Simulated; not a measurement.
# Reading a saddle point

A first-order saddle point of GeH$_{4}$I, doublet, PBE0-D4/def2-TZVP, with one imaginary mode of 410i cm⁻¹:

I1  (-1.319, -0.850, -0.312)
Ge2  (0.720, 0.648, 0.156)
H3  (-2.647, -2.535, -0.564)
H4  (1.252, 1.133, -1.197)
H5  (0.242, 1.817, 1.026)
H6  (1.752, -0.213, 0.890)
(Å)

Computed with an electronic-structure code (basis: def2-TZVPP and def2-QZVPP); correlated methods freeze the cores; orbitals are unrestricted. Filled d shells of the heavier atoms are correlated. Core potentials replace the inner electrons of the atoms past krypton. The def2 sets are not built for correlating such inner shells, so the correlated values are less sure here. Extrapolation: Hartree–Fock as exp(−7.88 √X), correlation as X^−2.97.

(1) Which contacts change along the imaginary mode, and what lies on either side? (Judge from chemistry; the calculation decides.)

(2) Which side is lower, and how far does the saddle lie above each? (To be estimated.)

T1 diagnostic: at most 0.013. ⟨S²⟩ of the unrestricted Hartree–Fock references: 0.75 to 0.78 (a pure state has 0.75).

Answers

(1) Computed: The step is GeH₃I ([GeH3][I]) + H → GeH₃ + HI, with the molecules in contact on both sides. Shortening one way: I1–H3; lengthening the same way: I1–Ge2.
```tsv
pair	one side (Å)	saddle (Å)	other side (Å)
I1–H3	3.67	2.16	1.62
I1–Ge2	2.51	2.57	3.55
```

(2) Computed: The side with I1–H3 short is lower by 4.77 kcal/mol; the saddle lies 7.63 kcal/mol above it and 2.86 kcal/mol above the other (CCSD(T) at an estimated basis limit (MP2 extrapolated from triple and quadruple zeta, plus CCSD(T) − MP2 in triple zeta); electronic energies).

Radical steps of this kind take place in plasma deposition and etching.

Labels in which every atom is bracketed show which atoms are joined, not bond orders.

For scale, one of the runs: CCSD(T)/def2-TZVPP, 154 basis functions (an equivalent command: `dft run in.yaml --threads 4`). Time: 95 s of wall clock on 4 CPU threads; the host was shared. Peak host memory: 3.1 GiB.
